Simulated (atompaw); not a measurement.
Scattering properties, PAW (atompaw) potential for Tm (Z = 69)

Tm (Z = 69), PAW, made with atompaw 4.2.0.5 (PBE, scalar-relativistic). Core [Kr] 4d10, reference 4f13 5s2 5p6 5d0 6s1.5 6p0.5. Waves: 5s (bound): rc 2.05 bohr; 6s (bound): rc 3.00 bohr; 5p (bound): rc 2.50 bohr; 6p (bound): rc 3.00 bohr; 5d (bound, empty): rc 3.00 bohr; 5d channel at 1.75 Ry: rc 3.00 bohr; 4f (bound): rc 0.80 bohr; 4f channel at 3.05 Ry: rc 0.80 bohr. Local part: vpsmatchnc scheme with l = 4 at 0 Ry, radius 2.40 bohr. Core correction: smooth core density matched at 2.30 bohr. Augmentation charge: sinc compensation charge, radius 2.30 bohr; PAW radius 3.00 bohr; waves and projectors: modrrkj vanderbiltortho.

The phase is arctan(r·u′/u) with u = r·R(r), unwrapped; energies in Ry, scanned from -6 to 5 Ry. A pole is an energy at which the radial function vanishes at the test radius. The pseudo phase is shifted by a multiple of π to meet the all-electron one at the reference energy, and phase errors are pseudo minus all-electron; the curves can meet again beyond the range given. Levels narrower than the energy grid can be missing from the lists of poles.

Question: For each channel, where are the poles, and over which energies does the pseudopotential scatter like the atom?

Answer:

```tsv
channel	radius (bohr)	reference energy (Ry)	poles, all-electron	poles, pseudo	unbroken range about the reference energy with phases within 0.05 rad	phase error 1 Ry above the reference energy (rad)
s	3.01	-0.32	-3.96, 1.81	-3.96, 1.69, 4.41	below 2.5	-0.005
p	3.01	-0.11	-1.95, 3.10	-1.95, 2.62	below 2.6	-0.027
d	3.01	-0.10	0.58	0.48, 3.80	below 0.7	-0.059
f	3.01	-0.29	-0.26, 3.31	-0.26, 3.49	-0.3 to 1.1	+0.015
```

Phases in the f channel:

| E (Ry) | all-electron | pseudo |
| --- | --- | --- |
| -6.00 | 1.442 | 1.442 |
| -5.76 | 1.440 | 1.440 |
| -5.52 | 1.438 | 1.438 |
| -5.28 | 1.435 | 1.435 |
| -5.04 | 1.432 | 1.432 |
| -4.80 | 1.429 | 1.429 |
| -4.56 | 1.426 | 1.426 |
| -4.32 | 1.423 | 1.423 |
| -4.08 | 1.419 | 1.419 |
| -3.84 | 1.415 | 1.415 |
| -3.60 | 1.411 | 1.411 |
| -3.36 | 1.406 | 1.406 |
| -3.12 | 1.401 | 1.401 |
| -2.88 | 1.395 | 1.395 |
| -2.64 | 1.389 | 1.389 |
| -2.40 | 1.383 | 1.383 |
| -2.16 | 1.375 | 1.375 |
| -1.92 | 1.366 | 1.366 |
| -1.68 | 1.356 | 1.356 |
| -1.44 | 1.345 | 1.345 |
| -1.20 | 1.331 | 1.331 |
| -0.96 | 1.313 | 1.313 |
| -0.72 | 1.289 | 1.288 |
| -0.48 | 1.242 | 1.236 |
| -0.24 | -1.720 | -1.700 |
| 0.00 | -1.878 | -1.870 |
| 0.24 | -1.934 | -1.926 |
| 0.48 | -1.999 | -1.989 |
| 0.72 | -2.093 | -2.077 |
| 0.96 | -2.246 | -2.217 |
| 1.20 | -2.530 | -2.469 |
| 1.44 | -3.076 | -2.951 |
| 1.68 | -3.748 | -3.618 |
| 1.92 | -4.166 | -4.085 |
| 2.16 | -4.380 | -4.329 |
| 2.40 | -4.502 | -4.465 |
| 2.64 | -4.582 | -4.551 |
| 2.88 | -4.639 | -4.612 |
| 3.12 | -4.683 | -4.657 |
| 3.36 | -4.721 | -4.694 |
| 3.60 | -4.754 | -4.726 |
| 3.84 | -4.787 | -4.755 |
| 4.08 | -4.822 | -4.784 |
| 4.32 | -4.861 | -4.814 |
| 4.56 | -4.910 | -4.846 |
| 4.80 | -4.976 | -4.884 |

Cost: the atompaw run behind this needed 32 s of wall time on one thread (processor not recorded).
